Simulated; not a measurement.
Values are calculated unless marked as measured or tabulated.
Spin polarisation of the 6d9 shell in Ds. Start: [Rn] 5f14 6d(up 4.5, down 4.5) 7s(up 0.5, down 0.5); electrons of 6d are moved from spin down to spin up, other shells keep equal spins. Level of theory: non-relativistic Kohn-Sham, PBE, spin-polarised, spherical densities, point nucleus (a radial shooting solver on a logarithmic mesh with Libxc functionals).

moment (Bohr magnetons)  E - E(0) (eV)  e(6d up) (eV)  e(6d down) (eV)  7s down minus up (eV)  6p down minus up (eV)
0                                0.000         -7.773           -7.773                  0.000                  0.000
0.25                            -0.008         -7.838           -7.708                  0.047                  0.122
0.5                             -0.032         -7.901           -7.641                  0.094                  0.244
0.75                            -0.073         -7.963           -7.573                  0.140                  0.367
1                               -0.130         -8.023           -7.504                  0.187                  0.489

At moment 1 the spin-polarisation energy is -0.130 eV and the 6d exchange splitting 0.519 eV, that is 0.519 eV per Bohr magneton; E = -I m^2/4 would give I = 0.519 eV.

Run times: 5 timed runs behind this took 0.33 to 0.35 s of wall time each (median 0.34 s), on one thread (processor not recorded).
